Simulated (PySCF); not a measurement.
Isomers of C6H11N, one GFN2-xTB conformer each. Single-point energies are computed at PBE0/pcSseg-1 (PySCF, gas phase, no added dispersion term), electronic only.

| SMILES | GFN2-xTB relative energy (kJ/mol) |
| --- | --- |
| CC#CCCNC | 219.1 |
| C1C[C@H]2CC[C@@H]1N2 | 0.0 |
| CN[C@@]1(C)[C@@H]2C[C@@H]21 | 257.0 |
| C=CN1CCCC1 | 70.4 |
| CC#CCN(C)C | 204.4 |
| C=C[C@@H]1CCCN1 | 118.2 |

Conformers: `[CH3:1][C:2]#[C:3][CH2:4][CH2:5][NH:6][CH3:7]` with C3–C4–C5–N6 179°, C4–C5–N6–C7 69°; `[CH3:1][NH:2][C@@:3]1([CH3:4])[C@@H:5]2[CH2:6][C@H:7]12` with C1–N2–C3–C4 -65°; `[CH2:1]=[CH:2][N:3]1[CH2:4][CH2:5][CH2:6][CH2:7]1` with C1–C2–N3–C4 179°, C2–N3–C4–C5 -167°, N3–C4–C5–C6 -32°, C4–C5–C6–C7 38°, C5–C6–C7–N3 -30°; `[CH3:1][C:2]#[C:3][CH2:4][N:5]([CH3:6])[CH3:7]` with C3–C4–N5–C6 -63°; `[CH2:1]=[CH:2][C@@H:3]1[CH2:4][CH2:5][CH2:6][NH:7]1` with C1–C2–C3–C4 136°, C2–C3–C4–C5 -145°, C3–C4–C5–C6 -5°, C4–C5–C6–N7 27°, C5–C6–N7–C3 -39°.

Task: What does PBE0/pcSseg-1 give for the same structures?

Result: 
```csv
SMILES,PBE0/pcSseg-1 E (Eh),PBE0/pcSseg-1 (kJ/mol),GFN2-xTB (kJ/mol),point group
C1C[C@H]2CC[C@@H]1N2,-289.61917,0.0,0.0,Cs
C=CN1CCCC1,-289.59898,53.0,70.4,C1
C=C[C@@H]1CCCN1,-289.58953,77.8,118.2,C1
CC#CCCNC,-289.54760,187.9,219.1,C1
CC#CCN(C)C,-289.54149,203.9,204.4,–
CN[C@@]1(C)[C@@H]2C[C@@H]21,-289.53529,220.2,257.0,C1
```

Both levels put the same isomer lowest; measured from each level's own lowest isomer, the values differ by up to 40.4 kJ/mol (C=C[C@@H]1CCCN1: 118.2 against 77.8). As drawn, the highest has a three-membered ring, which the lowest lacks.

Task: Which frontier levels, dipoles and rotational constants go with these structures?

Result: 
```tsv
SMILES	HOMO (eV, PBE0/pcSseg-1)	LUMO (eV)	dipole (D)	A, B, C (MHz)
C1C[C@H]2CC[C@@H]1N2	-6.65	1.19	1.12	3895, 3305, 2870
C=CN1CCCC1	-5.27	1.21	2.17	6139, 1929, 1547
C=C[C@@H]1CCCN1	-6.63	0.41	1.31	5691, 1932, 1582
CC#CCCNC	-6.21	1.30	0.90	10997, 860.8, 849.6
CC#CCN(C)C	-6.21	1.26	1.15	4894, 1331, 1325
CN[C@@]1(C)[C@@H]2C[C@@H]21	-6.36	1.54	0.59	5083, 2083, 1807
```

Task: As an exercise, what shares would exp(−E/RT) give at 2000 K from these electronic energies alone (no entropy, no degeneracies)?

Result: RT = 16.629 kJ/mol: C1C[C@H]2CC[C@@H]1N2 95.2 %, C=CN1CCCC1 3.9 %, C=C[C@@H]1CCCN1 0.9 %, CC#CCCNC under 0.1 %, CC#CCN(C)C under 0.1 %, CN[C@@]1(C)[C@@H]2C[C@@H]21 under 0.1 %.

Cost: 6 timed runs behind this (PBE0/pcSseg-1 NMR shielding; inputs of 18 atoms) needed 18 to 74 s of wall time each (median 23 s), on one thread of Arm Neoverse V1 or Intel Xeon at 2.5 GHz (where recorded). Some hosts were shared, so the times are rough.
